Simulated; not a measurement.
The dubnium ion Db3+, 102 electrons, occupied as [Rn] 5f14 6d2.

Method: scalar-relativistic Kohn-Sham, SCAN, spin-polarised, spherical densities, finite nucleus; open shells are filled with parallel spins first (spin-orbit coupling, left out, can overturn this in heavy ions); meta-GGA in the generalised Kohn-Sham scheme; Fermi nuclear charge, rms radius 5.96 fm (estimated from 0.836 A^(1/3) + 0.57 fm); computed with a radial shooting solver on a logarithmic mesh with Libxc functionals.

Energy parts (hartree):
total: -39452.3200
kinetic: 49660.6524
electron-nucleus: -102758.0184
Hartree: 14248.8946
exchange-correlation: -603.8486

Orbitals (lengths in bohr, moments of r in powers of bohr):
[
 {"orbital": "1s up", "occ.": "1", "eigenvalue (hartree)": "-5946.623", "<r>": "0.01105", "<r^2>": "0.0001756"},
 {"orbital": "1s down", "occ.": "1", "eigenvalue (hartree)": "-5946.623", "<r>": "0.01105", "<r^2>": "0.0001756"},
 {"orbital": "2s up", "occ.": "1", "eigenvalue (hartree)": "-1176.001", "<r>": "0.04632", "<r^2>": "0.002573"},
 {"orbital": "2s down", "occ.": "1", "eigenvalue (hartree)": "-1175.999", "<r>": "0.04632", "<r^2>": "0.002573"},
 {"orbital": "2p up", "occ.": "3", "eigenvalue (hartree)": "-921.7000", "<r>": "0.04520", "<r^2>": "0.002514"},
 {"orbital": "2p down", "occ.": "3", "eigenvalue (hartree)": "-921.6988", "<r>": "0.04520", "<r^2>": "0.002514"},
 {"orbital": "3s up", "occ.": "1", "eigenvalue (hartree)": "-310.5105", "<r>": "0.1202", "<r^2>": "0.01658"},
 {"orbital": "3s down", "occ.": "1", "eigenvalue (hartree)": "-310.5103", "<r>": "0.1202", "<r^2>": "0.01658"},
 {"orbital": "3p up", "occ.": "3", "eigenvalue (hartree)": "-241.7373", "<r>": "0.1278", "<r^2>": "0.01900"},
 {"orbital": "3p down", "occ.": "3", "eigenvalue (hartree)": "-241.7370", "<r>": "0.1278", "<r^2>": "0.01899"},
 {"orbital": "3d up", "occ.": "5", "eigenvalue (hartree)": "-193.9250", "<r>": "0.1174", "<r^2>": "0.01608"},
 {"orbital": "3d down", "occ.": "5", "eigenvalue (hartree)": "-193.9242", "<r>": "0.1174", "<r^2>": "0.01608"},
 {"orbital": "4s up", "occ.": "1", "eigenvalue (hartree)": "-86.22635", "<r>": "0.2571", "<r^2>": "0.07461"},
 {"orbital": "4s down", "occ.": "1", "eigenvalue (hartree)": "-86.22468", "<r>": "0.2571", "<r^2>": "0.07461"},
 {"orbital": "4p up", "occ.": "3", "eigenvalue (hartree)": "-63.85628", "<r>": "0.2832", "<r^2>": "0.09104"},
 {"orbital": "4p down", "occ.": "3", "eigenvalue (hartree)": "-63.85507", "<r>": "0.2832", "<r^2>": "0.09104"},
 {"orbital": "4d up", "occ.": "5", "eigenvalue (hartree)": "-45.54826", "<r>": "0.2926", "<r^2>": "0.09836"},
 {"orbital": "4d down", "occ.": "5", "eigenvalue (hartree)": "-45.54676", "<r>": "0.2926", "<r^2>": "0.09836"},
 {"orbital": "4f up", "occ.": "7", "eigenvalue (hartree)": "-27.69534", "<r>": "0.2807", "<r^2>": "0.09113"},
 {"orbital": "4f down", "occ.": "7", "eigenvalue (hartree)": "-27.69385", "<r>": "0.2807", "<r^2>": "0.09113"},
 {"orbital": "5s up", "occ.": "1", "eigenvalue (hartree)": "-21.45524", "<r>": "0.5164", "<r^2>": "0.2979"},
 {"orbital": "5s down", "occ.": "1", "eigenvalue (hartree)": "-21.44966", "<r>": "0.5165", "<r^2>": "0.2980"},
 {"orbital": "5p up", "occ.": "3", "eigenvalue (hartree)": "-14.20248", "<r>": "0.5889", "<r^2>": "0.3888"},
 {"orbital": "5p down", "occ.": "3", "eigenvalue (hartree)": "-14.19860", "<r>": "0.5889", "<r^2>": "0.3889"},
 {"orbital": "5d up", "occ.": "5", "eigenvalue (hartree)": "-7.75305", "<r>": "0.6730", "<r^2>": "0.5137"},
 {"orbital": "5d down", "occ.": "5", "eigenvalue (hartree)": "-7.75005", "<r>": "0.6729", "<r^2>": "0.5134"},
 {"orbital": "5f up", "occ.": "7", "eigenvalue (hartree)": "-1.87206", "<r>": "0.8971", "<r^2>": "0.9600"},
 {"orbital": "5f down", "occ.": "7", "eigenvalue (hartree)": "-1.86152", "<r>": "0.8915", "<r^2>": "0.9451"},
 {"orbital": "6s up", "occ.": "1", "eigenvalue (hartree)": "-4.06076", "<r>": "1.117", "<r^2>": "1.394"},
 {"orbital": "6s down", "occ.": "1", "eigenvalue (hartree)": "-4.04008", "<r>": "1.114", "<r^2>": "1.384"},
 {"orbital": "6p up", "occ.": "3", "eigenvalue (hartree)": "-2.36481", "<r>": "1.411", "<r^2>": "2.234"},
 {"orbital": "6p down", "occ.": "3", "eigenvalue (hartree)": "-2.32670", "<r>": "1.399", "<r^2>": "2.192"},
 {"orbital": "6d up", "occ.": "2", "eigenvalue (hartree)": "-1.03956", "<r>": "2.038", "<r^2>": "4.718"}
]

The highest occupied level is 6d up at -28.288 eV. Spin moment in Bohr magnetons: 2. The electron density at the nucleus is 2.136e+07 e/bohr^3 (large components only).

Empty levels of this run are not shown, since the potential may be unsettled where no density lies.

Cost: the run behind this needed 0.34 s (wall time) on one thread (processor not recorded).
